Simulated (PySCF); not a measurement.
**Deuteron quadrupole couplings in `CCCP1CC(C)C1`**

C₇H₁₅P.
Cartesian coordinates in Å at the PBE0-D3(BJ)/def2-SVP level; atoms count from 1:
```xyz
23
C7H15P angstrom
C      3.7012    0.6534    0.4407
C      2.4973   -0.1697    0.8732
C      1.5123   -0.4322   -0.2601
P      0.0994   -1.5212    0.2746
C     -1.1267   -1.1524   -1.1067
C     -1.6107    0.1287   -0.3966
C     -3.0889    0.4542   -0.4909
C     -1.0587   -0.2233    0.9996
H      4.2645    0.1448   -0.3580
H      3.3938    1.6375    0.0516
H      4.3935    0.8281    1.2785
H      2.8336   -1.1340    1.2920
H      1.9759    0.3476    1.6981
H      1.1486    0.5205   -0.6825
H      2.0200   -0.9684   -1.0816
H     -1.9031   -1.9351   -1.1212
H     -0.7283   -1.0425   -2.1269
H     -1.0372    0.9831   -0.7929
H     -3.3378    1.3538    0.0946
H     -3.6995   -0.3779   -0.1036
H     -3.3929    0.6362   -1.5342
H     -1.8144   -0.7245    1.6271
H     -0.6134    0.5942    1.5874
```

Level: PBE0/pcSseg-1 (PySCF, non-relativistic); Q(2H) = 0.00286 b; rigid geometry, the same for H and D, with no vibrational averaging.

Task: Rank these positions by the coupling χzz of a deuteron there, largest first.
A. H10 (methyl hydrogen)
B. H13 (methylene hydrogen)
C. H23 (methylene hydrogen)

Result: C (199 kHz), A (195 kHz), B (190 kHz).

Task: Give the electric field gradient Vzz (the principal value of largest size), its asymmetry and the 2H coupling at each hydrogen.

Result: 
```csv
atom,bonded to,bond length (Å),Vzz (au),η,χzz (kHz)
H9,C1,1.102,0.2902,0.02,195
H10,C1,1.102,0.2902,0.02,195
H11,C1,1.101,0.2928,0.02,197
H12,C2,1.104,0.2818,0.03,189
H13,C2,1.104,0.2826,0.03,190
H14,C3,1.104,0.2874,0.02,193
H15,C3,1.105,0.2854,0.02,192
H16,C5,1.103,0.2904,0.02,195
H17,C5,1.101,0.2965,0.02,199
H18,C6,1.103,0.2844,0.03,191
H19,C7,1.102,0.2912,0.02,196
H20,C7,1.102,0.2889,0.02,194
H21,C7,1.102,0.2912,0.02,196
H22,C8,1.103,0.2904,0.02,195
H23,C8,1.101,0.2967,0.02,199
```

Isolated species at its PBE0-D3(BJ)/def2-SVP geometry (one conformer only). These gradients aren't converged with respect to the basis.

Time and hardware: the PBE0/pcSseg-1 NMR shielding run behind this (23 atoms in its input) took 49 s (wall time) on one thread of Arm Neoverse V1, with a peak memory of 1 GiB. The host was shared with other jobs, which can slow a run.
